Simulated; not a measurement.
Results of a calculation; reference values are marked as such.
All-electron atom: neutral moscovium in [Rn] 5f14 6d10 7s2 7p3 (a chosen configuration; the ground configuration is not known).

Code: a radial shooting solver on a logarithmic mesh with Libxc functionals. Model: Dirac Kohn-Sham, Wu-Cohen GGA, spin-unpolarised, spherical densities, finite nucleus; open shells fill j = l - 1/2 first; Fermi nuclear charge, rms radius 6.1 fm (estimated from 0.836 A^(1/3) + 0.57 fm).

Energy parts (hartree):
total: -50976.8840
kinetic: 75147.4028
electron-nucleus: -143368.6618
Hartree: 17984.4479
exchange-correlation: -740.0729

Orbitals (lengths in bohr, moments of r in powers of bohr; <r^-3> diverges for s and p1/2; r(max) is where P^2 peaks):
[
 {"orbital": "1s1/2", "occ.": "2", "eigenvalue (hartree)": "-7565.761", "<r^-3>": "-", "<r>": "0.009321", "r(max)": "0.004893", "small-component weight": "2.20e-01"},
 {"orbital": "2s1/2", "occ.": "2", "eigenvalue (hartree)": "-1557.931", "<r^-3>": "-", "<r>": "0.03817", "r(max)": "0.03283", "small-component weight": "5.48e-02"},
 {"orbital": "2p1/2", "occ.": "2", "eigenvalue (hartree)": "-1523.498", "<r^-3>": "-", "<r>": "0.02928", "r(max)": "0.02088", "small-component weight": "5.58e-02"},
 {"orbital": "2p3/2", "occ.": "4", "eigenvalue (hartree)": "-1058.667", "<r^-3>": "82250", "<r>": "0.04324", "r(max)": "0.03349", "small-component weight": "4.11e-02"},
 {"orbital": "3s1/2", "occ.": "2", "eigenvalue (hartree)": "-420.1314", "<r^-3>": "-", "<r>": "0.1017", "r(max)": "0.09506", "small-component weight": "1.93e-02"},
 {"orbital": "3p1/2", "occ.": "2", "eigenvalue (hartree)": "-402.1319", "<r^-3>": "-", "<r>": "0.09357", "r(max)": "0.08598", "small-component weight": "1.95e-02"},
 {"orbital": "3p3/2", "occ.": "4", "eigenvalue (hartree)": "-289.2230", "<r^-3>": "22660", "<r>": "0.1185", "r(max)": "0.1103", "small-component weight": "1.51e-02"},
 {"orbital": "3d3/2", "occ.": "4", "eigenvalue (hartree)": "-259.8988", "<r^-3>": "4114", "<r>": "0.1008", "r(max)": "0.08314", "small-component weight": "1.50e-02"},
 {"orbital": "3d5/2", "occ.": "6", "eigenvalue (hartree)": "-241.3081", "<r^-3>": "2668", "<r>": "0.1074", "r(max)": "0.08898", "small-component weight": "1.41e-02"},
 {"orbital": "4s1/2", "occ.": "2", "eigenvalue (hartree)": "-121.6894", "<r^-3>": "-", "<r>": "0.2183", "r(max)": "0.2108", "small-component weight": "7.58e-03"},
 {"orbital": "4p1/2", "occ.": "2", "eigenvalue (hartree)": "-112.6093", "<r^-3>": "-", "<r>": "0.2133", "r(max)": "0.2047", "small-component weight": "7.54e-03"},
 {"orbital": "4p3/2", "occ.": "4", "eigenvalue (hartree)": "-80.15517", "<r^-3>": "6730", "<r>": "0.2584", "r(max)": "0.2489", "small-component weight": "5.85e-03"},
 {"orbital": "4d3/2", "occ.": "4", "eigenvalue (hartree)": "-65.80473", "<r^-3>": "1202", "<r>": "0.2494", "r(max)": "0.2348", "small-component weight": "5.61e-03"},
 {"orbital": "4d5/2", "occ.": "6", "eigenvalue (hartree)": "-60.72770", "<r^-3>": "749.3", "<r>": "0.2611", "r(max)": "0.2460", "small-component weight": "5.28e-03"},
 {"orbital": "4f5/2", "occ.": "6", "eigenvalue (hartree)": "-41.93422", "<r^-3>": "205.7", "<r>": "0.2401", "r(max)": "0.2002", "small-component weight": "4.92e-03"},
 {"orbital": "4f7/2", "occ.": "8", "eigenvalue (hartree)": "-40.42730", "<r^-3>": "185.2", "<r>": "0.2455", "r(max)": "0.2049", "small-component weight": "4.78e-03"},
 {"orbital": "5s1/2", "occ.": "2", "eigenvalue (hartree)": "-32.47576", "<r^-3>": "-", "<r>": "0.4300", "r(max)": "0.4187", "small-component weight": "2.92e-03"},
 {"orbital": "5p1/2", "occ.": "2", "eigenvalue (hartree)": "-28.31752", "<r^-3>": "-", "<r>": "0.4352", "r(max)": "0.4210", "small-component weight": "2.82e-03"},
 {"orbital": "5p3/2", "occ.": "4", "eigenvalue (hartree)": "-18.83848", "<r^-3>": "1960", "<r>": "0.5223", "r(max)": "0.5030", "small-component weight": "2.13e-03"},
 {"orbital": "5d3/2", "occ.": "4", "eigenvalue (hartree)": "-12.72442", "<r^-3>": "319.3", "<r>": "0.5488", "r(max)": "0.5175", "small-component weight": "1.88e-03"},
 {"orbital": "5d5/2", "occ.": "6", "eigenvalue (hartree)": "-11.40960", "<r^-3>": "194.8", "<r>": "0.5740", "r(max)": "0.5400", "small-component weight": "1.75e-03"},
 {"orbital": "6s1/2", "occ.": "2", "eigenvalue (hartree)": "-6.33461", "<r^-3>": "-", "<r>": "0.8650", "r(max)": "0.8204", "small-component weight": "9.10e-04"},
 {"orbital": "6p1/2", "occ.": "2", "eigenvalue (hartree)": "-4.76842", "<r^-3>": "-", "<r>": "0.9146", "r(max)": "0.8552", "small-component weight": "8.16e-04"},
 {"orbital": "5f5/2", "occ.": "6", "eigenvalue (hartree)": "-4.13383", "<r^-3>": "41.14", "<r>": "0.6502", "r(max)": "0.5727", "small-component weight": "1.32e-03"},
 {"orbital": "5f7/2", "occ.": "8", "eigenvalue (hartree)": "-3.84208", "<r^-3>": "36.41", "<r>": "0.6655", "r(max)": "0.5846", "small-component weight": "1.27e-03"},
 {"orbital": "6p3/2", "occ.": "4", "eigenvalue (hartree)": "-2.65600", "<r^-3>": "409.0", "<r>": "1.137", "r(max)": "1.044", "small-component weight": "5.41e-04"},
 {"orbital": "6d3/2", "occ.": "4", "eigenvalue (hartree)": "-0.82653", "<r^-3>": "45.52", "<r>": "1.426", "r(max)": "1.218", "small-component weight": "3.42e-04"},
 {"orbital": "6d5/2", "occ.": "6", "eigenvalue (hartree)": "-0.64685", "<r^-3>": "25.82", "<r>": "1.532", "r(max)": "1.290", "small-component weight": "2.96e-04"},
 {"orbital": "7s1/2", "occ.": "2", "eigenvalue (hartree)": "-0.61395", "<r^-3>": "-", "<r>": "2.089", "r(max)": "1.827", "small-component weight": "1.58e-04"},
 {"orbital": "7p1/2", "occ.": "2", "eigenvalue (hartree)": "-0.27135", "<r^-3>": "-", "<r>": "2.552", "r(max)": "2.110", "small-component weight": "1.02e-04"},
 {"orbital": "7p3/2", "occ.": "1", "eigenvalue (hartree)": "-0.09262", "<r^-3>": "26.27", "<r>": "3.790", "r(max)": "2.944", "small-component weight": "4.25e-05"}
]

The highest occupied level is 7p3/2 at -2.520 eV. The electron density at the nucleus is 4.605e+07 e/bohr^3. Summed over all electrons, <r^2> = 91.62 bohr^2, which gives a Langevin (diamagnetic) susceptibility term of -72.6 x 10^-6 cm^3/mol. The density falls to 0.001 e/bohr^3 at r = 4.66 bohr.

Cost: the calculation behind this took 0.21 s on one thread (processor not recorded).
